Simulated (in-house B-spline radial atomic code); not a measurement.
RPA and G0W0 for Lr II (Lr+), [Rn] 5f14 7s2, as one setting changes: the radius of a hard wall (bohr). Start: Hartree-Fock. A dash marks a level of low quasi-particle weight. Computed with a B-spline radial code for spherical atoms: all electrons, scalar-relativistic (spin-free one-electron X2C), finite nucleus, each spin shell either full or empty, empty states to l = 9 with an (l + 1/2)⁻⁴ tail; G0W0 by contour deformation at full frequency.

Without the two-electron picture change, the correlation of inner shells comes somewhat too large for so heavy an element.

```json
{"radius of a hard wall (bohr)": "3.5", "mean-field level (eV)": "2.495", "G0W0 level (eV)": "7s 0.001", "RPA correlation (Eh)": "-9.4605"}
{"radius of a hard wall (bohr)": "4", "mean-field level (eV)": "-4.890", "G0W0 level (eV)": "7s -7.033", "RPA correlation (Eh)": "-9.4276"}
{"radius of a hard wall (bohr)": "5", "mean-field level (eV)": "?", "G0W0 level (eV)": "?", "RPA correlation (Eh)": "?"}
{"radius of a hard wall (bohr)": "6", "mean-field level (eV)": "-12.336", "G0W0 level (eV)": "7s -13.887", "RPA correlation (Eh)": "-9.3765"}
{"radius of a hard wall (bohr)": "8", "mean-field level (eV)": "?", "G0W0 level (eV)": "?", "RPA correlation (Eh)": "?"}
{"radius of a hard wall (bohr)": "12", "mean-field level (eV)": "-13.202", "G0W0 level (eV)": "7s -14.522", "RPA correlation (Eh)": "-9.3606"}
```

(1) What belongs in the row for 8?

(2) What belongs in the row for 5?

Results:

(1) mean-field level (eV): -13.116; G0W0 level (eV): 7s -14.485; RPA correlation (Eh): -9.3646.

(2) mean-field level (eV): -10.592; G0W0 level (eV): 7s -12.350; RPA correlation (Eh): -9.3931.

Run times: 6 timed runs behind this took 8.1 to 10 s of wall time each (median 8.8 s), on one thread (processor not recorded).
